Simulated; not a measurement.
Consider the redistribution: `[OH][SnH2][O][SiH3]` + `CC1=CC(C(F)(F)F)=[O+][Ti-]([Cl])([Cl])([Cl])[O]1` → `[SiH3][O][SnH2][Cl]` + `CC1=CC(C(F)(F)F)=[O+][Ti-]([OH])([Cl])([Cl])[O]1`.

Calculated with an electronic-structure code (gas phase, PBE0-D4/def2-TZVP geometries, no zero-point term in ΔE). CBS: MP2 limit from def2 TZ/QZ plus the TZ coupled-cluster correction, frozen cores. DFT in def2-TZVPP. B3LYP here is the variant with VWN-RPA as its local correlation; programs differ in this. Elements past krypton have def2 core potentials. For Sn, Ti outer-core shells are correlated without core-valence functions, which leaves a few kJ/mol of doubt a bond. Scalar relativity is left out up to krypton. Each species was taken in one conformer, which may not be the lowest.

`[OH][SnH2][O][SiH3]`:

Cartesian coordinates in Å:
```
O -0.373 -1.531 1.709
Sn 0.808 -0.020 1.329
O 0.637 0.341 -0.585
Si -0.599 0.611 -1.617
H -0.112 -2.347 1.276
H 2.444 -0.434 1.531
H 0.155 1.275 2.207
H -1.136 -0.668 -2.159
H -0.108 1.439 -2.749
H -1.717 1.333 -0.943
```

`CC1=CC(C(F)(F)F)=[O+][Ti-]([Cl])([Cl])([Cl])[O]1`:

```xyz
18

C    -0.442   -2.201    1.591
C    -0.127   -0.972    0.815
C    -0.692   -0.724   -0.426
C    -0.365    0.445   -1.102
C    -0.991    0.742   -2.473
F    -1.717    1.853   -2.407
F    -0.038    0.911   -3.382
F    -1.784   -0.250   -2.881
O     0.417    1.331   -0.696
Ti    1.544    1.524    1.011
Cl    3.296    1.651   -0.293
Cl    2.600    1.379    2.950
Cl    0.496    3.412    1.362
O     0.696   -0.166    1.375
H     0.486   -2.741    1.795
H    -0.860   -1.913    2.559
H    -1.140   -2.850    1.066
H    -1.380   -1.430   -0.862
```

`[SiH3][O][SnH2][Cl]`:

Z-matrix (Å, degrees):
```
Si
O 1 1.637
H 1 1.488 2 111.3
H 1 1.485 2 107.7 3 119.6
H 1 1.489 2 111.2 3 -120.9
Sn 2 1.943 1 136.7 3 68.3
Cl 6 2.324 2 105.7 1 -13.1
H 6 1.695 2 106.9 1 -128.6
H 6 1.696 2 107.9 1 102.4
```

`CC1=CC(C(F)(F)F)=[O+][Ti-]([OH])([Cl])([Cl])[O]1`:

Z-matrix (Å, degrees):
```
Ti
O 1 1.951
O 1 1.779 2 127.6
Cl 1 2.201 2 114.9 3 -156.9
C 1 2.997 2 17.2 3 -80.2
Cl 1 2.211 2 90.2 3 100.0
O 1 2.086 2 80.0 3 -73.3
H 1 2.435 2 122.4 3 -23.0
C 5 1.531 1 139.8 2 -4.9
C 5 1.367 1 99.7 2 177.1
C 7 1.254 1 134.9 2 -8.9
F 9 1.329 5 110.2 1 -56.9
F 9 1.330 5 110.0 1 62.7
F 9 1.334 5 111.9 1 -177.2
H 10 1.078 5 120.1 1 177.5
C 11 1.492 7 117.2 1 -173.3
H 16 1.088 11 112.4 7 179.9
H 16 1.093 11 108.7 7 58.2
H 16 1.093 11 109.2 7 -58.2
```

CCSD(T)/CBS gives -49.6 kJ/mol.

Question: Another level gave -45.8 kJ/mol. Which?
A. B3LYP/def2-TZVPP
B. B2PLYP/def2-TZVPP
C. ωB97X-V/def2-TZVPP
D. HF/def2-TZVPP

Answer: B. B2PLYP -45.8, B3LYP -52.1, ωB97X-V -58.9, HF/def2-TZVPP -69.1 kJ/mol.

Largest T1 diagnostic among the species: 0.022, so the coupled-cluster value is less sure than usual.

At CCSD(T), def2-SVP lies −17.2 kJ/mol from the extrapolated value and def2-TZVPP −0.4 kJ/mol. In def2-TZVPP, CCSD(T) changes the Hartree–Fock value by +19.0 kJ/mol (the triples alone add +8.1 kJ/mol) and MP2 changes it by +25.7 kJ/mol.

CCSD(T)/CBS has its own doubt, a few kJ/mol and more with outer-core shells, so smaller differences from it don't rank the levels.

Wall-clock times of runs on species here (9 to 19 atoms): PBE0-D4/def2-TZVPP single point (4 runs), 1.9 to 2.7 s each on 4 to 11 threads, plus one NVIDIA H100 GPU for 2 of the runs; wB97X-V/def2-TZVPP single point (4 runs), 3.4 to 7 s each on 4 to 11 threads, plus one NVIDIA H100 GPU for 2 of the runs; CCSD(T)/def2-SVP single point (4 runs), 2.6 to 6 s each on 4 to 11 threads, plus one NVIDIA H100 GPU for 2 of the runs; PBE0-D4/def2-TZVP relaxation (4 runs), 11 to 53 s each on 4 to 11 threads, plus one NVIDIA H100 GPU for 2 of the runs; PBE0-D4/def2-TZVP vibrational analysis (2 runs), 72 s to 1.9 min each on 4 threads; CCSD(T)/def2-TZVPP single point (4 runs), 61 s to 2.8 min each on 4 to 11 threads, plus one NVIDIA H100 GPU for 2 of the runs. They ran on various AMD EPYC, Arm Neoverse and Intel Xeon processors. The hosts were shared, so the times are rough. The program was a development build.
